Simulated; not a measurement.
The zirconium ion Zr3+, 37 electrons, occupied as [Ar] 3d10 4s1 4p6 4d2 (not the ground configuration). Calculated with a radial shooting solver on a logarithmic mesh with Libxc functionals: Dirac Kohn-Sham, SOGGA, spin-unpolarised, spherical densities, finite nucleus; open shells fill j = l - 1/2 first; Fermi nuclear charge, rms radius 4.2694 fm.

Normalised radial functions P(r) = r R(r) (large component), r in bohr:

```
   r/bohr * 3p3/2, o 4d3/2 (the largest magnitude, 1.6, reaches the edge; | marks zero, & curves that meet)
 0.004462                             &
 0.005904                             &
 0.007812                             o*
  0.01042                             o*
  0.01379                             o *
  0.01824                             o  *
  0.02413                             o   *
  0.03219                             o      *
  0.04259                             o        *
  0.05635                             |o          *
  0.07456                             |o             *
  0.09945                             | o           *
   0.1316                             |  o      *
   0.1741                             |*   o
   0.2304                  *          |     o
   0.3072      *                      |     o
   0.4065  *                          |    o
   0.5379      *                      |o
   0.7174               *         o   |
   0.9492                   o   *     |
    1.256                o          * |
    1.662                o            *
    2.216                   o         *
    2.932                       o     *
     3.88                           o *
    5.134                            o*
    6.847                             &
     9.06                             &
```

3p3/2: eigenvalue -345.00 eV, 1 radial node at r = 0.178 bohr, <r> = 0.465 bohr, 90 % of the charge inside 0.705 bohr. 4d3/2: eigenvalue -29.821 eV, 1 radial node at r = 0.574 bohr, <r> = 1.77 bohr, 90 % of the charge inside 2.72 bohr.

Cost: the calculation behind this needed 0.13 s of wall time on one thread (processor not recorded).
